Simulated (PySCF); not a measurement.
B(H)3(CO) anion (CH3BO), SMILES B.[C-]#[O+] (of its parts, which are bonded in the computed structure), charge -1, multiplicity 2.

Coordinates come from a B3LYP-D3(BJ)/def2-SVPD optimisation. The multiplicity is an assumed one; other spin states were not compared. The isomer is the one that the SMILES or the coordinates give; other isomers of the formula were not compared.

Two levels are set side by side: PBE/def2-TZVPD (PySCF) and PBE0/def2-TZVPD (PySCF). Same geometry, gas phase. Differences are taken from unrounded values.

```
quantity                     PBE0   PBE  PBE minus PBE0
---------------------------  ----  ----  --------------
α-spin orbital gap (eV)      2.99  1.40           -1.59
β-spin orbital gap (eV)      6.65  4.81           -1.85
mean polarisability (bohr³)  57.5  77.7            20.2
```

Loosely held outer electrons make PBE densities more polarisable. Differences between two approximate levels are no errors against the true value.

Rough cost on one machine, each run with all the roots and properties that it gave: PBE0 against PBE within a factor of 2.
